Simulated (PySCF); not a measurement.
Some computed properties have been withheld. Give your best values.

Species: AlBr4 (charge -1).
SMILES: `[Br][Al-]([Br])([Br])[Br]`

```csv
property,level,value
point group,PBE0-D3(BJ)/def2-SVP,?
"rotational constants A, B, C",PBE0-D3(BJ)/def2-SVP,?
HOMO energy,KT2/pcSseg-2,?
LUMO energy,KT2/pcSseg-2,?
"isotropic shieldings of nuclei other than C and H, by class",GIAO KT2/pcSseg-2,?
core binding energies,"ΔSCF SCAN, pcX-2 on the ionised atom, pcseg-1 elsewhere, spin-free X2C",Al1s 1564.0 eV
```

The electronic properties come from PySCF, for the isolated species, density fitting. Isolated species at its PBE0-D3(BJ)/def2-SVP geometry, gas phase. The calculation (core ionisation apart) is non-relativistic and has no spin–orbit coupling, an omission that weighs most on bromine. Atoms bound to Br lack the heavy atom's spin–orbit term in their shielding, so their NMR values are less reliable. NMR classes are plain means over equivalent atoms (diastereotopic ones count apart unless rotation or inversion swaps them), as if these changed places fast; in this geometry the members of some classes differ. No diffuse functions stand in pcSseg-2, which bears on an anion's orbital energies.

Problem. What are the rotational constants A, B, C?

Solution. 0.448, 0.445, 0.442 GHz.

Problem. Give the point group.

Solution. Td.

Problem. What is the HOMO energy?

Solution. -2.85 eV.

Problem. Give the isotropic shieldings of nuclei other than C and H, by class.

Solution. 427 (1 Al), 2514 (4 Br) ppm.

Problem. What is the LUMO energy?

Solution. 2.74 eV.

The rotational constants are those of a spherical top; the small spread among constants that symmetry makes equal is optimisation noise. With B = h/(8π²I), that is 505.379 GHz u Å² over I, the principal moments of inertia are 1127.1, 1135.1 and 1142.2 u Å² (most abundant isotopes); the inertial defect Ic − Ia − Ib is -1120.0 u Å² (zero for a rigid planar frame, negative otherwise).

For the NMR shielding job (KT2/pcSseg-2), on one thread, Arm Neoverse V1, on a shared host, this took 74 s of wall time.
